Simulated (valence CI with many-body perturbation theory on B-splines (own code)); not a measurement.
## Lr⁸²⁺: calculated level list

Calculated by configuration interaction combined with many-body perturbation theory (CI+MBPT): three valence electrons over a frozen Dirac-Fock core [Ar], radial functions for each j: 9 s, 9 p, 10 d, 8 f, 5 g, 3 h, 1 i, with the one-electron correlation potential Σ1 (screened to all orders), the two-electron term Σ2, the three-electron term Σ3, Breit, model QED; selected single and double excitations, second order for the rest (own B-spline code, finite nucleus).

No measured spectrum was set against this ion. As an estimate, large intervals hold to a few tenths of a per cent, small ones and those within an open d or f shell to about a per cent. The list stops below the first excitations out of the core. Only levels of the ground parity were solved; by the run's estimate the other parity begins above the list, which can be wrong where configurations are misplaced.

Levels 1 to 6 of 6, with energies above the lowest level, (3d3/2^3) J=3/2. "Leading %" is the weight of the configuration and term that name the level; weights of strongly mixed levels are sums over their largest components and can fall short. In the jj column 3d3/2^4 stands for four electrons in 3d with j = 3/2. Lifetimes count E1, E2, E3, M1 and M2 decay at the calculated energies, and are blank where another channel may lead or the interval is too uncertain; long ones can be off by a factor of two.

```
No.  Configuration  Term    J  E (eV)  Leading %             Leading jj      g  Lifetime
  1            3d³    ²D  3/2    0.00         44        3d3/2^3 (100 %)  0.752          
  2            3d³    ⁴F  5/2  334.07         77  3d3/2^2 3d5/2 (100 %)  1.047   2.50 ns
  3            3d³    ⁴P  3/2  343.11         38  3d3/2^2 3d5/2 (100 %)  1.129   3.22 ns
  4            3d³    ²H  9/2  345.83         51  3d3/2^2 3d5/2 (100 %)  1.002          
  5            3d³    ²G  7/2  348.50         51  3d3/2^2 3d5/2 (100 %)  1.010   4.53 μs
  6            3d³    ⁴P  1/2  351.19         55  3d3/2^2 3d5/2 (100 %)  1.739   8.86 ns
```

The ionisation energy to 3d² ³F2 of the next ion comes out as 11685 eV (NIST: 11680 ± 170 eV (theoretical)). All 6 levels together are meant to be complete up to 364.13 eV.

Timing: the calculation behind this took 32 s on one thread of Arm Neoverse V1. The host was shared with other jobs.
